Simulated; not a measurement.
Dispersion coefficients C6 (hartree bohr^6) between ground-configuration atoms and ions, from the Casimir-Polder integral (3/pi) of alpha_A(iw) alpha_B(iw). Method: scalar-relativistic Kohn-Sham, PBE, spin-polarised, spherical densities, finite nucleus; open shells are filled with parallel spins first (spin-orbit coupling, left out, can overturn this in heavy ions); Fermi nuclear charge, rms radius of each element as measured or else 0.836 A^(1/3) + 0.57 fm; computed with a radial shooting solver on a logarithmic mesh with Libxc functionals. Response by self-consistent Sternheimer equations with the Hartree and adiabatic LDA kernel, the relativistic mass of each level held fixed and spin-orbit coupling left out. For heavy and open-shell atoms this level of theory can miss by tens of per cent.

\begin{tabular}{lrrrrrr}
C6 & Th3+ & At3+ & O3+ & Fr & Zn & Ag2+ \\ \hline
Th3+ & 83.13 &  &  &  &  &  \\
At3+ & 79.99 & 77.59 &  &  &  &  \\
O3+ & 10.05 & 9.717 & 1.220 &  &  &  \\
Fr & 436.1 & 411.5 & 49.55 & 5434 &  &  \\
Zn & 130.2 & 128.1 & 15.63 & 1055 & 274.1 &  \\
Ag2+ & 51.77 & 49.85 & 6.284 & 242.8 & 77.58 & 32.55 \\
\end{tabular}

Static polarisabilities (bohr^3): Th3+ ([Rn] 5f1) 14.05, At3+ ([Hg] 6p2) 11.18, O3+ ([He] 2s2 2p1) 1.313, Fr ([Rn] 7s1) 327.1, Zn ([Ar] 3d10 4s2) 37.93, Ag2+ ([Kr] 4d9) 6.280. The combination rule 2 Ca Cb / ((alpha_b/alpha_a) Ca + (alpha_a/alpha_b) Cb) gives 73.74 for Ag2+-Zn, against 77.58 from the integral.

Timing: 6 timed runs behind this took 0.27 to 2.4 s of wall time each (median 1.7 s), on one thread (processor not recorded).
